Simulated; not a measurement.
Reaction (formal exchange of groups at a C–Al bond): `B[CH2][Al]([CH3])[CH3]` + `F[SiH2][CH2][AlH2]` → `C[CH]([AlH2])[SiH2]F` + `B[CH2][AlH][CH3]`

Computed with an electronic-structure code on PBE0-D4/def2-TZVP structures; ΔE is electronic, products minus reactants. CBS: MP2 limit from def2 TZ/QZ plus the TZ coupled-cluster correction, frozen cores. DFT in def2-TZVPP. B3LYP here is the variant with VWN-RPA as its local correlation; programs differ in this. Each species was taken in one conformer, which may not be the lowest. Close contacts that the SMILES don't draw, and that count in the energies: F···Al 2.07 Å in `C[CH]([AlH2])[SiH2]F`.

Q: Is it downhill or uphill in electronic energy at CCSD(T)/CBS, and by how much? (Estimate.)

A: The calculation gave: Uphill: ΔE = +0.56 eV.

Q: What do these levels give: PBE0-D4, B3LYP-D4, MP2/def2-TZVPP, CCSD(T)/def2-TZVPP, HF/def2-QZVPP, CCSD/CBS(def2)? (Best estimate.)

A: Computed: PBE0-D4 0.54, B3LYP-D4 0.57, MP2/def2-TZVPP 0.57, CCSD(T)/def2-TZVPP 0.55, HF/def2-QZVPP 0.64, CCSD/CBS(def2) 0.58 eV.

Largest T1 diagnostic among the species: 0.011.

The D4 term adds −0.06 eV with B3LYP and −0.03 eV with PBE0; it sums over pairs of atoms, weighted by their polarisabilities, and B3LYP, whose exchange is more repulsive, gets the larger term. In def2-TZVPP, CCSD(T) changes the Hartree–Fock value by −0.09 eV (the triples alone add −0.02 eV) and MP2 changes it by −0.08 eV.

Wall-clock times of runs on species here (10 to 15 atoms): PBE0-D4/def2-TZVPP single point (4 runs), 1.5 to 4.3 s each; MP2/def2-QZVPP single point (4 runs), 11 to 34 s each; PBE0-D4/def2-TZVP relaxation (4 runs), 21 s to 1.9 min each; PBE0-D4/def2-TZVP vibrational analysis (3 runs), 74 s to 2.9 min each. They ran on 2 to 4 threads of AMD EPYC 9R45 or Arm Neoverse V1 (where recorded). Some hosts were shared with other jobs. The program was a development build.
